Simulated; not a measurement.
Es2+, configuration [Rn] 5f11. All-electron calculation, scalar-relativistic Kohn-Sham, PBE, spin-polarised, spherical densities, finite nucleus; open shells are filled with parallel spins first (spin-orbit coupling, left out, can overturn this in heavy ions); Fermi nuclear charge, rms radius 5.85 fm (estimated from 0.836 A^(1/3) + 0.57 fm). Program: a radial shooting solver on a logarithmic mesh with Libxc functionals.

Local quantities along the radius. ELF = 1/(1 + alpha^2) is the electron localisation function; alpha = (tau - tau_W)/tau_unif compares the Pauli kinetic energy density with that of the uniform gas (summed over spins). tau is taken from the large components.

```
   r/bohr * ELF (the largest magnitude, 0.999, reaches the edge; | marks zero)
 0.001413 |                                                      *
 0.001645 |                                                      *
   0.0019 |                                                      *
 0.002194 |                                                      *
 0.002554 |                                                      *
  0.00295 |                                                      *
 0.003406 |                                                      *
 0.003966 |                                                      *
  0.00458 |                                                      *
 0.005289 |                                                     *
 0.006158 |                                                    *
 0.007111 |                                                   *
 0.008213 |                                                *
 0.009561 |                                           *
  0.01104 |                                   *
  0.01275 |                          *
  0.01485 |                    *
  0.01714 |                 *
   0.0198 |                   *
  0.02305 |                         *
  0.02662 |                                *
  0.03074 |                                      *
  0.03579 |                                        *
  0.04133 |                                       *
  0.04774 |                                 *
  0.05557 |                        *
  0.06418 |                   *
  0.07412 |                    *
  0.08629 |                           *
  0.09965 |                                   *
   0.1151 |                                      *
    0.134 |                                 *
   0.1547 |                       *
   0.1787 |                 *
    0.208 |                      *
   0.2402 |                                 *
   0.2775 |                                      *
    0.323 |                                    *
    0.373 |                          *
   0.4308 |                *
   0.5015 |                  *
   0.5792 |                             *
   0.6689 |                                  *
   0.7787 |                               *
   0.8994 |                          *
    1.039 |                       *
    1.209 |                        *
    1.396 |                           *
    1.613 |                            *
    1.877 |                         *
    2.168 |                  *
    2.504 |          *
    2.915 |   *
    3.367 |*
    3.888 *
    4.526 *
    5.227 *
```

On this mesh the ELF has minima near r = 0.017, 0.064, 0.18, 0.43, 1.0 bohr, which separate the shells, and maxima near 0.036 (0.75), 0.12 (0.70), 0.28 (0.71), 0.67 (0.64), 1.6 (0.54).

The run behind this took 0.48 s (wall time) on one thread of Arm Neoverse N1. The host was shared with other jobs.
